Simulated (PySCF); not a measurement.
Compound: C₇H₉F₂P.
Z-matrix (Å and degrees, PBE0-D3(BJ)/def2-SVP geometry), rows numbered from 1:
```
C 
C   1  1.4893
C   2  1.4610  1  123.22
F   3  1.3342  2  117.62  1    -0.85
C   3  1.3516  2  118.72  1   178.79
C   5  1.4903  3  126.62  2   179.29
P   5  1.8190  3  108.23  2    -5.23
C   7  1.8523  5  103.08  3   109.18
C   2  1.3513  1  127.34  3   179.45
F   9  1.3299  2  124.34  1     1.41
H   1  1.1016  2  110.97  3   -60.33
H   1  1.0976  2  110.55  3   179.19
H   1  1.1013  2  111.09  3    58.55
H   6  1.0991  5  110.42  3    -4.41
H   6  1.1021  5  111.77  3   115.81
H   6  1.1033  5  111.70  3  -124.34
H   8  1.0989  7  111.91  5   -44.56
H   8  1.1002  7  108.67  5    76.77
H   8  1.1001  7  108.70  5  -165.99
```

All values: PBE0/pcSseg-1 (PySCF, non-relativistic), on one gas-phase PBE0-D3(BJ)/def2-SVP geometry that isn't relaxed in the solvent. The solvent is an IEF-PCM continuum (Bondi radii, 1.10 Å for H, scaled by 1.2). The model holds no explicit solvent molecules, cavitation or dispersion.

```json
{"run": "gas", "E − E(gas) (kcal/mol)": "0.00", "HOMO (eV)": "-6.28", "HOMO–LUMO gap (eV)": "5.27", "dipole (D)": "1.41"}
{"run": "P", "E − E(gas) (kcal/mol)": "-2.87", "HOMO (eV)": "-6.26", "HOMO–LUMO gap (eV)": "5.29", "dipole (D)": "1.84"}
{"run": "Q", "E − E(gas) (kcal/mol)": "-3.48", "HOMO (eV)": "-6.27", "HOMO–LUMO gap (eV)": "5.30", "dipole (D)": "1.96"}
```

Q: The runs were made in dimethylsulfoxide and tetrahydrofuran. Which run belongs to which solvent?

A: P = tetrahydrofuran, Q = dimethylsulfoxide. The dielectric constants are 7.426 (tetrahydrofuran), 46.83 (dimethylsulfoxide), and the energy falls further as ε rises. In this model the ground state sees the solvent through ε alone.

Q: How constant is the ratio of the lowering to (ε − 1)/(2ε + 1)?

A: 
| solvent | (ε − 1)/(2ε + 1) | E − E(gas) (kcal/mol) | ratio (kcal/mol) | polarisation term (kcal/mol) |
| --- | --- | --- | --- | --- |
| tetrahydrofuran | 0.405 | -2.87 | -7.1 | -3.18 |
| dimethylsulfoxide | 0.484 | -3.48 | -7.2 | -3.95 |

The ratio changes by +1.5 % in size from tetrahydrofuran to dimethylsulfoxide. The polarisation term is half the interaction of the solute with the induced surface charges.

Time and hardware: 3 timed runs behind this (PBE0/pcSseg-1 NMR shielding; inputs of 19 atoms) needed 42 to 51 s of wall time each, on one thread of Arm Neoverse V2. The hosts were shared, so the times are rough.
